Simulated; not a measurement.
Question: The mean radii <r> (bohr) of the occupied orbitals of an atom or ion are listed with their occupations. All-electron calculation, Dirac Kohn-Sham, exchange-only PBE, spin-unpolarised, spherical densities, finite nucleus; Fermi nuclear charge, rms radius of each element as measured or else 0.836 A^(1/3) + 0.57 fm. Program: a radial shooting solver on a logarithmic mesh with Libxc functionals.

orbital  occ.      <r>
1s1/2       2  0.01220
2s1/2       2  0.04998
2p1/2       2  0.03997
2p3/2       4  0.05096
3s1/2       2   0.1251
3p1/2       2   0.1162
3p3/2       4   0.1332
3d3/2       1   0.1130

Name the element and its charge. Open shells, if any, fill j = l - 1/2 first.

Answer: Z = 99, einsteinium, charge +80: Es80+ in [Ar] 3d1. The 1s radius gives Z: for a bare nucleus <r> = (2 gamma + 1)/(2Z) with gamma = sqrt(1 - (Z/c)^2), 0.01203 bohr for Z = 99, and screening makes it slightly larger (0.01220 here). The occupations add up to 19, and the charge is Z minus that.

The calculation behind this took 0.07 s of wall time on one thread (processor not recorded).
